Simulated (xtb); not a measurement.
xtb input:

```bash
xtb mol.xyz --gfn 2 --ohess tight --chrg -1 --uhf 0
```
mol.xyz:
```
4

Si    -0.01958106    -0.01495630     0.45748720
F     -1.38891770    -0.65464970    -0.11495398
F     -0.23371565     1.46529232    -0.11024047
Cl     1.58425925    -0.83754836    -0.28963173
```

**Question.** What final total energy does it print?

**Answer.** -16.08714 Eh (GFN2-xTB).
